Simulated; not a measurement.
Consider the redistribution: `C=CCN[SiH2]Cl` + `CB(N)[SiH3]` → `CB(N)[SiH2]Cl` + `C=CCN[SiH3]`.

Gas-phase electronic energies from the program, PBE0-D4/def2-TZVP geometries. CCSD(T)/CBS adds triple-zeta CCSD(T) − MP2 to the extrapolated MP2 energy (def2 sets, frozen cores). DFT in def2-TZVPP. B3LYP here is the variant with VWN-RPA as its local correlation; programs differ in this. Each species was taken in one conformer, which may not be the lowest.

`C=CCN[SiH2]Cl`:

Cartesian coordinates in Å:
```
C 1.068 0.996 1.785
C 1.447 0.896 0.520
C 0.624 0.330 -0.593
N -0.733 0.003 -0.220
Si -1.561 -1.383 -0.740
Cl -2.109 -1.363 -2.740
H 0.097 0.640 2.112
H 1.722 1.424 2.535
H 2.432 1.250 0.223
H 0.653 1.030 -1.441
H 1.112 -0.582 -0.961
H -1.268 0.803 0.082
H -2.816 -1.489 0.036
H -0.668 -2.554 -0.597
```

`CB(N)[SiH3]`:

Cartesian coordinates in Å:
```
C -1.356 -0.675 0.590
B -0.124 0.221 0.199
N 0.025 1.491 0.748
Si 1.286 -0.427 -1.107
H -1.024 -1.626 1.020
H -2.035 -0.201 1.307
H -1.939 -0.942 -0.298
H 0.791 2.107 0.534
H -0.633 1.883 1.404
H 0.696 -0.754 -2.438
H 1.957 -1.669 -0.621
H 2.356 0.591 -1.337
```

`CB(N)[SiH2]Cl`:

```xyz
12

C     0.614   -1.286   -0.760
B     0.046    0.115   -0.340
N    -0.223    1.100   -1.284
Si   -0.329    0.549    1.602
Cl   -1.605   -0.890    2.386
H     1.585   -1.469   -0.287
H    -0.041   -2.087   -0.401
H     0.737   -1.406   -1.841
H    -0.602    2.005   -1.061
H    -0.067    0.964   -2.271
H     0.887    0.540    2.459
H    -1.002    1.866    1.798
```

`C=CCN[SiH3]`:

Cartesian coordinates in Å:
```
C 2.470 0.679 0.396
C 1.334 -0.004 0.411
C 0.357 -0.038 -0.721
N -0.963 0.437 -0.350
Si -2.253 -0.596 0.117
H 2.768 1.255 -0.474
H 3.145 0.685 1.245
H 1.050 -0.567 1.299
H 0.253 -1.067 -1.086
H 0.753 0.546 -1.561
H -0.956 1.381 0.004
H -2.454 -1.613 -0.949
H -2.042 -1.349 1.391
H -3.462 0.251 0.280
```

```csv
level,ΔE (kcal/mol)
PBE0,5.3
B3LYP,4.7
```

**Question.** What does CCSD(T)/CBS give? (An estimate is asked.)

**Answer.** The calculation gave: +5.0 kcal/mol. The listed levels differ from it by 0.3, -0.3 kcal/mol.

Largest T1 diagnostic among the species: 0.013.

In def2-TZVPP, CCSD(T) changes the Hartree–Fock value by +1.3 kcal/mol (the triples alone add +0.2 kcal/mol) and MP2 changes it by +1.2 kcal/mol.

CCSD(T)/CBS has its own doubt, a few kJ/mol and more with outer-core shells, so smaller differences from it don't rank the levels.

Wall-clock times of runs on species here (12 to 14 atoms): PBE0-D4/def2-TZVPP single point (4 runs), 3.1 to 17 s each on 2 to 4 threads, plus one NVIDIA H100 GPU for one of the runs; PBE0-D4/def2-TZVP relaxation (4 runs), 39 s to 2 min each on 2 to 4 threads, plus one NVIDIA H100 GPU for one of the runs; CCSD(T)/def2-TZVPP single point (4 runs), 20 s to 12 min each on 2 to 4 threads, plus one NVIDIA H100 GPU for one of the runs; PBE0-D4/def2-TZVP vibrational analysis (2 runs), 3.9 to 4.2 min each on 2 to 4 threads. They ran on various AMD EPYC and Arm Neoverse processors (where recorded). Some hosts and some GPUs were shared, and the program was a development build.
